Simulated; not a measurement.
Input file for `CCc1cccc(C(=O)O)c1`:

```yaml
crystal:
  periodic: [false, false, false]
  atoms:
    - {symbol: C, position_ang: [-1.204518, 0.314769, -2.687210]}
    - {symbol: C, position_ang: [-1.489326, 0.945887, -1.328072]}
    - {symbol: C, position_ang: [-0.812352, 0.210814, -0.208189]}
    - {symbol: C, position_ang: [-1.444859, -0.846723, 0.439118]}
    - {symbol: C, position_ang: [-0.807447, -1.558575, 1.445171]}
    - {symbol: C, position_ang: [0.479905, -1.223252, 1.821640]}
    - {symbol: C, position_ang: [1.125901, -0.168300, 1.185702]}
    - {symbol: C, position_ang: [2.501434, 0.162785, 1.618374]}
    - {symbol: O, position_ang: [3.108808, -0.415652, 2.482112]}
    - {symbol: O, position_ang: [3.035352, 1.197242, 0.942672]}
    - {symbol: C, position_ang: [0.480191, 0.541348, 0.178848]}
    - {symbol: H, position_ang: [-1.704712, 0.864061, -3.488095]}
    - {symbol: H, position_ang: [-0.132287, 0.309239, -2.896723]}
    - {symbol: H, position_ang: [-1.551688, -0.720789, -2.716878]}
    - {symbol: H, position_ang: [-1.155891, 1.987666, -1.332008]}
    - {symbol: H, position_ang: [-2.568851, 0.962821, -1.151625]}
    - {symbol: H, position_ang: [-2.457222, -1.113698, 0.151718]}
    - {symbol: H, position_ang: [-1.321234, -2.375421, 1.938500]}
    - {symbol: H, position_ang: [1.001368, -1.758940, 2.604956]}
    - {symbol: H, position_ang: [3.923155, 1.321029, 1.304617]}
    - {symbol: H, position_ang: [0.994271, 1.363687, -0.304619]}
basis:
  gaussian: {orbitals: def2-TZVPP}
correlation: {method: ccsd_t}
output: {orbitals: {seedname: orbitals}}
```

```sh
$ dft run in.yaml --threads 4 --pin off --events-out ev --progress --plain --max-ram 66560MiB --backend cuda --devices 0, --max-vram 37GiB
```

Output of the program, abridged:

```
Functional definition: HF
2924 factors; integrals over basis functions are off by at most 1.1e-3 eV
mean field evaluation 1: about -13504.2656 eV, gradient 5.8e1 eV
mean field evaluation 2: about -13504.8626 eV, gradient 5.8e1 eV
mean field evaluation 4: about -13512.6732 eV, gradient 7.8e0 eV
mean field evaluation 8: about -13512.8419 eV, gradient 5.8e-1 eV
mean field evaluation 16: about -13512.8439 eV, gradient 3.0e-6 eV
mean field -13512.84385214 eV, -496.5878522316 hartree, gradient 3.0e-6 eV, S^2 0.000000; 0 other end points of the search recorded, 0 dependent functions left out; unrestricted orbitals would lower it
11 core orbitals not correlated: weight in the atoms' cores, before any rotation towards them, 1.000 or more for the frozen orbitals, at most 0.000 for the correlated occupied ones
reference -13512.84385214 eV, -496.5878522316 hartree; 29, 29 occupied and 441, 441 virtual orbitals, 2924 factors
second order -51.83119818 eV of doubles, -0.00000000 eV of singles
cycle   1  -51.18748635 eV  change    6.4e-1 eV  update   1.7e-1
cycle   2  -52.52385690 eV  change    -1.3e0 eV  update   5.4e-2
cycle   3  -52.82747019 eV  change   -3.0e-1 eV  update   2.5e-2
cycle   4  -52.80996136 eV  change    1.8e-2 eV  update   6.9e-3
cycle   5  -52.80651545 eV  change    3.4e-3 eV  update   3.6e-3
cycle   6  -52.80918335 eV  change   -2.7e-3 eV  update   1.2e-3
cycle   7  -52.80885041 eV  change    3.3e-4 eV  update   5.5e-4
cycle   8  -52.80847693 eV  change    3.7e-4 eV  update   2.1e-4
cycle   9  -52.80857573 eV  change   -9.9e-5 eV  update   8.5e-5
cycle  10  -52.80864238 eV  change   -6.7e-5 eV  update   2.7e-5
perturbative correction -2.59323433 eV, -0.0952996039 hartree
Total energy: -13568.24572885 eV, -498.6238336481 hartree
```

Hardware: 4 threads of an AMD EPYC 7R13 on a shared host and a share of an NVIDIA H100 80 GB. Wall time 51 s, peak host memory 1.1 GiB.

MP2 recovers 93.6 % of the CCSD(T) correlation energy and the triples give 4.7 %; T1 = 0.0125.
